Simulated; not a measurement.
Values are calculated unless marked as measured or tabulated.
Species: Ra65+. Configuration: [Ar] 3d5. Level of theory: scalar-relativistic Kohn-Sham, PBE, spin-unpolarised, spherical densities, point nucleus (a radial shooting solver on a logarithmic mesh with Libxc functionals).

Unscreened Slater integrals over Kohn-Sham orbitals (cm^-1). Empty in this configuration: 4s.

integral,value
"F0(3d,3d)",1448800
"F2(3d,3d)",748530
"F4(3d,3d)",484160
"F0(3d,3p)",1347700
"F2(3d,3p)",646720
"G1(3d,3p)",689600
"G3(3d,3p)",462130
"F0(3d,3s)",1354500
"G2(3d,3s)",555490
"F0(3d,2p)",1834500
"F2(3d,2p)",554070
"G1(3d,2p)",521770
"G3(3d,2p)",300310
"F0(3d,4s)",841320
"G2(3d,4s)",83428
"F0(3p,3p)",1290500
"F2(3p,3p)",643270
"F0(3p,3s)",1293500
"G1(3p,3s)",843180
"F0(3p,2p)",1713800
"F2(3p,2p)",436160
"G0(3p,2p)",176320
"G2(3p,2p)",194290
"F0(3p,4s)",824740
"G1(3p,4s)",87674
"F0(3s,3s)",1299500
"F0(3s,2p)",1698600
"G1(3s,2p)",177380
"F0(3s,4s)",825850
"G0(3s,4s)",67454
"F0(2p,2p)",3571100
"F2(2p,2p)",1679400
"F0(2p,4s)",952510
"G1(2p,4s)",53740
"F0(4s,4s)",674830

Derived for the open shells (J is the average intra-shell exchange parameter used in DFT+U). 3d: Racah B = F2/49 - 5 F4/441 = 9787 cm^-1, C = 35 F4/441 = 38430 cm^-1, C/B = 3.93, F4/F2 = 0.647, J = (F2 + F4)/14 = 88050 cm^-1.

The run behind this took 0.09 s of wall time on one thread (processor not recorded).
